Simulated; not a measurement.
Program: an electronic-structure code.

Input file:

```yaml
crystal:
  periodic: [false, false, false]
  atoms:
    - { symbol: B, position_ang: [-0.527201, -0.778436, 1.302609] }
    - { symbol: C, position_ang: [-0.521385, -1.034285, -0.403374] }
    - { symbol: C, position_ang: [0.633283, -0.163129, -0.091379] }
    - { symbol: C, position_ang: [1.177571, -0.589233, 1.220664] }
    - { symbol: O, position_ang: [0.776432, 1.187004, -0.397084] }
    - { symbol: C, position_ang: [-0.213504, 1.667862, -1.41314] }
    - { symbol: H, position_ang: [-0.765882, -1.809204, 1.823378] }
    - { symbol: H, position_ang: [-1.114934, 0.177412, 1.648896] }
    - { symbol: H, position_ang: [-1.28446, -0.649504, -1.097475] }
    - { symbol: H, position_ang: [-0.259968, -2.087699, -0.599091] }
    - { symbol: H, position_ang: [1.667525, -1.577404, 1.232671] }
    - { symbol: H, position_ang: [1.740125, 0.18328, 1.771665] }
    - { symbol: H, position_ang: [0.110493, 2.700554, -1.663907] }
    - { symbol: H, position_ang: [-0.201149, 1.032177, -2.326935] }
    - { symbol: H, position_ang: [-1.238747, 1.689905, -0.978] }
basis:
  gaussian: { orbitals: STO-3G }
hamiltonian:
  xc: pbe
  dispersion: d4
neb:
  order_check: false
  images: 5
  f_tol: 0.05
  max_iterations: 8
  final_atoms:
    - { symbol: B, position_ang: [-0.54094758, -0.88641934, 1.22435604] }
    - { symbol: C, position_ang: [-0.39905335, -1.05315686, -0.48561937] }
    - { symbol: C, position_ang: [0.65063881, -0.10303161, -0.05433715] }
    - { symbol: C, position_ang: [1.14257233, -0.54863138, 1.27161966] }
    - { symbol: O, position_ang: [0.69313691, 1.26816191, -0.28771168] }
    - { symbol: C, position_ang: [-0.26859348, 1.71508537, -1.34551078] }
    - { symbol: H, position_ang: [-0.72121795, -1.9588989, 1.68044865] }
    - { symbol: H, position_ang: [-1.23255396, -0.00311503, 1.57184791] }
    - { symbol: H, position_ang: [-1.14607405, -0.70071274, -1.21342791] }
    - { symbol: H, position_ang: [-0.03186159, -2.06839783, -0.71086942] }
    - { symbol: H, position_ang: [1.71504231, -1.49146927, 1.27271133] }
    - { symbol: H, position_ang: [1.59755076, 0.23826611, 1.89669352] }
    - { symbol: H, position_ang: [-0.13545804, 1.13666763, -2.28737446] }
    - { symbol: H, position_ang: [-1.31792694, 1.61939655, -0.98414023] }
  initial_path: idpp
```

Launched with:

```bash
$ dft run input.yaml --threads 1 --pin off --max-ram 2048MiB --backend cpu --events-out ev --progress --plain --runs-dir out
```

Task: Does this input run?

Result: The input was rejected before any iteration.

```
Error: invalid value for `neb.final_atoms`: lists 14 atoms but crystal.atoms has 15 — the final endpoint must contain the same atoms in the same order
```

Time and hardware: the PBE-D4/STO-3G path search behind this (15 atoms in its input) lasted 0.03 s of wall time on one thread of Arm Neoverse V1. The host was shared, and the program was a development build.
